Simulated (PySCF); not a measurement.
# Steps of a relaxation of [Dy(CO)2]3+

[Dy(CO)2]3+ (singlet in the valence; each metal's 4f electrons, 9 of them, lie in its core potential, out of spins and levels; a saddle point, relaxed within its symmetry). PySCF 2.14.0, RKS TPSS, Dy lcecp-1-SVP with ECP55, C def2-SVP, O def2-SVP; non-relativistic Hamiltonian with scalar-relativistic core potentials where named; density fitting; no spin-orbit coupling. Origin of the start: template. Columns: position (Å) and force (eV/Å). Energies are counted from the last step; some of the 7 steps are shown. Forces carry noise of the integration grid, about 0.01 to 0.03 eV/Å.

Run from Python with OMP_NUM_THREADS=2. Where DIIS fails, smearing, a level shift and second-order steps follow.
It took 39 s on 2 threads of Intel(R) Xeon(R) Platinum 8259CL CPU @ 2.50GHz (Skylake/Cascade Lake) (shared host), from the converged density of the start.

```xyz
5
step 0  E = 0.656 eV
Dy    0.0000    0.0000    0.0000     0.00    0.00    0.00
C     0.0000    0.0000    2.3621     0.00    0.00    5.53
O     0.0000    0.0000    3.5121     0.00    0.00   -2.99
C     0.0000    0.0000   -2.3621     0.00    0.00   -5.53
O     0.0000    0.0000   -3.5121     0.00    0.00    2.99
```

```xyz
5
step 2  E = 0.076 eV
Dy    0.0000    0.0000    0.0000     0.00    0.00    0.00
C     0.0000    0.0000    2.5221     0.00    0.00    0.56
O     0.0000    0.0000    3.6449     0.00    0.00    0.20
C     0.0000    0.0000   -2.5221     0.00    0.00   -0.56
O     0.0000    0.0000   -3.6449     0.00    0.00   -0.20
```

```xyz
5
step 4  E = 0.001 eV
Dy    0.0000    0.0000    0.0000     0.00    0.00    0.00
C     0.0000    0.0000    2.6197     0.00    0.00    0.12
O     0.0000    0.0000    3.7444     0.00    0.00   -0.07
C     0.0000    0.0000   -2.6197     0.00    0.00   -0.12
O     0.0000    0.0000   -3.7444     0.00    0.00    0.07
```

Q: Where does the relaxation end?

A: It converges at step 6 in D∞h:
```xyz
5
step 6  E = 0
Dy    0.0000    0.0000    0.0000
C     0.0000    0.0000    2.6292
O     0.0000    0.0000    3.7533
C     0.0000    0.0000   -2.6292
O     0.0000    0.0000   -3.7533
```

Q: How did the contacts change?

A: 
```json
{"contact": "Dy1–C2 (CO)", "start (Å)": "2.362", "end (Å)": "2.629"}
{"contact": "Dy1–C4 (CO)", "start (Å)": "2.362", "end (Å)": "2.629"}
```


An lcecp potential fixes the number of 4f electrons, so in runs with it no electron can move into or out of that shell.
